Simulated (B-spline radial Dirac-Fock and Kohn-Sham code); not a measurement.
Method: relaxed Dirac-Fock hole states (ΔSCF) with Breit and QED corrections and a finite nucleus. Computed with a B-spline atomic structure program. The model has no electron correlation.

Question: An atom or ion in its tabulated ground configuration has these computed binding energies (the last is its least bound level). Which is it?

```
level  binding energy (eV)
   3s               2232.8
3p1/2               2028.1
3p3/2               1861.2
3d3/2               1514.6
   4s                600.2
4p3/2                480.1
   4f                176.7
```

Answer: Dy¹⁰⁺: Z = 66 with 56 electrons, [Kr] 4d10 4f8 5s2.

Question: Identify the element and charge state from the binding energies below (tabulated ground configuration; the least bound level is included).

```
level  binding energy (eV)
   1s             182056.5
   2s              43510.2
2p1/2              42537.9
2p3/2              33685.9
   3s              17012.0
3p1/2              16614.6
3p3/2              14220.4
```

Answer: Hs⁹⁰⁺: Z = 108 with 18 electrons, [Ne] 3s2 3p6. The hydrogen-like estimate √(E/Ry) = 115.7 for the K level lies 7.7 above Z (screening lowers it, relativity raises it); the outermost level, at 14220.4 eV, points to the charge.

Question: Identify the element and charge state from the binding energies below (tabulated ground configuration; the least bound level is included).

| level | binding energy (eV) |
| --- | --- |
| K | 32276.1 |
| L2 | 5075.1 |
| M2 | 1313.4 |
| M4 | 1023.8 |
| M5 | 1013.1 |
| N1 | 557.9 |
| N2,3 | 495.8 |

Answer: Te¹⁷⁺: Z = 52 with 35 electrons, [Ar] 3d10 4s2 4p5. The hydrogen-like estimate √(E/Ry) = 48.7 for the K level lies 3.3 below Z (screening lowers it, relativity raises it); the outermost level, at 495.8 eV, points to the charge.

Question: Identify the element and charge state from the binding energies below (tabulated ground configuration; the least bound level is included).

| level | binding energy (eV) |
| --- | --- |
| 2p3/2 | 18614.9 |
| 3p3/2 | 5722.8 |
| 4s | 2759.8 |
| 4p1/2 | 2593.8 |
| 4d3/2 | 2075.3 |
| 4d5/2 | 2026.7 |
| 4f | 1693.4 |

Answer: U³⁸⁺: Z = 92 with 54 electrons, [Kr] 4d10 4f8.

Question: An atom or ion in its tabulated ground configuration has these computed binding energies (the last is its least bound level). Which is it?

```
level  binding energy (eV)
   L2              36766.9
   N1               3823.3
   N2               3581.2
   N3               2905.6
   N4               2532.6
   O1               1655.0
 O4,5               1140.4
```

Answer: Ds³³⁺: Z = 110 with 77 electrons, [Xe] 4f14 5d9.
